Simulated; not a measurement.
Results at the PBE0-D4/def2-TZVP geometry: LUMO energy (PBE/def2-TZVPP) -2.71 eV; HOMO energy (ωB97M-V/def2-TZVPP) -10.22 eV; size of the dipole moment (ωB97M-V/def2-TZVPP) 1.91 D.

(1) Which molecule gave them?
A. `C[B]([GeH3])[AlH][F]`
B. `F[C@@H]1BC[Si@H]1F`
C. `C=[C]1[CH2][GeH]1[CH3]`
D. `B[SiH]1[C@@H](F)[C@@H]1F`

Results:

(1) B. The others give `C=[C]1[CH2][GeH]1[CH3]`: -1.14, -8.71, 1.10; `B[SiH]1[C@@H](F)[C@@H]1F`: -3.68, -9.37, 1.70; `C[B]([GeH3])[AlH][F]`: -3.32, -9.07, 2.41.

Wall-clock time of a run on species here: PBE0-D4/def2-TZVP vibrational analysis, 4.2 min. It ran on 4 threads of Arm Neoverse V1. Shared host; development build.
